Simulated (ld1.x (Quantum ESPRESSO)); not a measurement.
Building the RRKJ potential for Zr (PBEsol, scalar-relativistic).

ld1.x (Quantum ESPRESSO) 7.5 was run on this input:

```
&input
   title='Zr', zed=40., rel=1, dft='PBESOL', iswitch=3,
   config='[Kr] 4d2 5s1.75 5p0.25',
   nld=3, rlderiv=3.55, eminld=-2.0, emaxld=5.0, deld=0.02
 /
 &inputp
   pseudotype=2, tm=.false., lloc=1,
   nlcc=.true., rcore=0.45,
   file_pseudopw='Zr.UPF', file_wfcaegen='ae.wfc', file_wfcncgen='nc.wfc', file_beta='beta', file_chi='chi'
 /
3
5S  1  0   1.75   0.00  2.45  2.45  0.0
4D  3  2   2.00   0.00  0.60  0.60  0.0
5P  2  1   0.25   0.00  3.25  3.25  0.0
 &test
   configts(1)='4d2 5s1.75 5p0.25'
 /
```

Command:

```bash
ld1.x < Zr.in > Zr.out
```

Output (shortened: banner, matrices, multipoles, cross overlaps and the repeated all-electron block are left out):

```
[... start of the log left out ...]
     s(1S/1S) =  1.000000  <r> =   0.0371  <r2> =    0.0019  r(max) =   0.0241
     s(2S/2S) =  1.000000  <r> =   0.1627  <r2> =    0.0312  r(max) =   0.1368
     s(2P/2P) =  1.000000  <r> =   0.1418  <r2> =    0.0246  r(max) =   0.1093
     s(3S/3S) =  1.000000  <r> =   0.4588  <r2> =    0.2414  r(max) =   0.4060
     s(3P/3P) =  1.000000  <r> =   0.4624  <r2> =    0.2492  r(max) =   0.4010
     s(4S/4S) =  1.000000  <r> =   1.2127  <r2> =    1.6687  r(max) =   1.0764
     s(4P/4P) =  1.000000  <r> =   1.3687  <r2> =    2.1520  r(max) =   1.1748
     s(3D/3D) =  1.000000  <r> =   0.4527  <r2> =    0.2479  r(max) =   0.3451
     s(4D/4D) =  1.000000  <r> =   2.2798  <r2> =    6.4994  r(max) =   1.6058
     s(5S/5S) =  1.000000  <r> =   3.6942  <r2> =   15.5714  r(max) =   3.1538
     s(5P/5P) =  1.000000  <r> =   5.0653  <r2> =   29.8651  r(max) =   4.1005

     ------------------------ End of All-electron run ------------------------

     --------------------- Generating NC pseudopotential ---------------------

      Generating local pot.: lloc=1, matching radius rcloc =   3.2500

      Computing core charge for nlcc:

       r > 0.45 : true rho core
       r < 0.45 : rho core = a sin(br)/r    a= 122.23  b=   5.15

      Integrated core pseudo-charge :  26.47
     Message from routine compute phi:
     negative determinant

      ld=   0.518892 f2ae -0.497199 faenor  0.144774
           0        1226        1225   100.59680984555783

 %%%%%%%%%%%%%%%%%%%%%%%%%%%%%%%%%%%%%%%%%%%%%%%%%%%%%%%%%%%%%%%%%%%%%%%%%%%%%%
     Error in routine compute_chi (1):
     n is too large
 %%%%%%%%%%%%%%%%%%%%%%%%%%%%%%%%%%%%%%%%%%%%%%%%%%%%%%%%%%%%%%%%%%%%%%%%%%%%%%

     stopping ...
```

The run stopped because the Bessel-function wave could not be built (negative determinant in compute_phi), and the routine for χ then failed on it.

The run took about 0.58 s on one core of a shared server CPU.
